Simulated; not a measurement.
C3H5N, SMILES `C#CCN` (charge 0, multiplicity 1).

Cartesian coordinates (Å):
```xyz
9

C      1.4258     1.3961     1.0559
C      0.5414     0.6222     0.8166
C     -0.5116    -0.3439     0.5235
N     -0.7064    -0.4967    -0.9228
H      2.2010     2.0907     1.2671
H     -1.4500     0.0150     0.9558
H     -0.2656    -1.2820     1.0426
H     -1.3950    -1.2179    -1.1039
H      0.1603    -0.7837    -1.3627
```
Charge 0, spin multiplicity 1.

Frozen-core energies in 6-31g from the program at a geometry from B3LYP-D3(BJ)/def2-TZVP; the HF reference has <S^2> = 0.00 and the T1 diagnostic is 0.010.

```tsv
level	energy (Ha)	difference from CCSDT(Q) (mHa)
HF	-170.81068	420.65
MP2	-171.18659	44.74
CCSD	-171.21852	12.81
CCSD(T)	-171.22951	1.82
CCSDT	-171.22989	1.44
CCSDT(Q)	-171.23133	0.00
```
